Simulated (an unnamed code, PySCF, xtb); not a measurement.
Torsion N1–Sn2–O3–H6 in H3NOSn (SMILES [NH2][Sn][OH]); at each angle all else is relaxed with GFN2-xTB, and the levels are single points there.
Geometry at 0° (charge 0, multiplicity 1):
```xyz
6

N     -1.1940    -0.0365     0.1780
Sn     0.4440    -1.1486     0.7510
O      1.8260    -0.1796    -0.3854
H     -2.1441    -0.1607     0.4996
H     -1.2001     0.7349    -0.4762
H      1.6262     0.5534    -0.9625
```
Energies count from the point at 0°.

Frozen-core correlation. Filled d and f shells under p-block atoms count as core. CBS: X⁻³ extrapolation of the correlation energy, Hartree–Fock from the larger set. Rows in 3-21G carry no dispersion term and start afresh at each structure; the Pople sets are all-electron and without relativity.

The values were computed with the unnamed code (Gaussian orbitals); PySCF for 3-21G rows; xtb for the GFN methods. Values without a source in brackets are computed. In def2 rows elements past Kr take small-core potentials, without spin–orbit coupling.

Energies in meV.

```tsv
dihedral (°)	GFN1-xTB	HF/3-21G	CCSD/def2-TZVPP	MP2/CBS(def2-TZVPP, def2-QZVPP) + ΔCCSD(T)/def2-TZVPP
0	0.0	0.0	0.0	0.0
30	11.7	42.8	39.2	37.3
60	25.1	126.2	131.2	123.9
90	35.3	174.1	191.4	179.3
120	79.9	157.7	141.3	127.9
150	81.8	84.6	56.0	43.3
180	73.5	43.7	17.9	5.5
210	82.1	84.7	55.8	43.2
240	80.3	157.9	141.1	127.7
270	32.4	173.4	193.3	181.2
300	26.3	126.6	130.5	123.3
330	12.0	42.8	39.0	37.1
```

The unnamed code is a first-principles code.
